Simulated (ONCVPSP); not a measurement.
PBE ONCV dataset for Ag, non-relativistic all-electron reference.

ONCVPSP 4.0.1 input, shortened (lines: element, Z, core and valence counts, functional; n l f; lmax; l rc ep ncon nbas qcut; lloc lpopt rc5 dvloc0; l nproj debl; icmod fcfact rcfact), PBE, non-relativistic:

```
  Ag 47.00    6    4        4      upf
    1    0    2.00
    2    0    2.00
    2    1    6.00
    3    0    2.00
    3    1    6.00
    3    2   10.00
    4    0    2.00
    4    1    6.00
    4    2   10.00
    5    0    0.50
    2
    0    1.25    0.00    4    8   12.40
    1    1.45    0.00    4    7   11.60
    2    1.20    0.00    4    7    7.10
    4    5    1.15   -1.00
    0    2    2.20
    1    1    1.40
    2    3    3.80
    0    0.00    0.00
```

All-electron outer shells of the reference configuration (PBE, non-relativistic, ld1.x):

```csv
shell,level (eV),outermost node (bohr),outermost maximum (bohr)
3d,-367.14,–,0.28
4s,-91.55,0.45,0.85
4p,-60.51,0.45,0.89
4d,-11.71,0.43,1.03
5s,-7.14,1.15,2.55
```

(1) Does the generator finish with these settings?

## Answers

(1) No. ONCVPSP 4.0.1 stopped with "ERROR pspot: first pseudo wave function has node, program will stop": the optimised pseudo-wave of the first projector has a node, so the radial equation cannot be inverted for a potential. It happened in the s channel.

Time and hardware: the ONCVPSP run behind this lasted 0.13 s of wall time on one thread (processor not recorded).
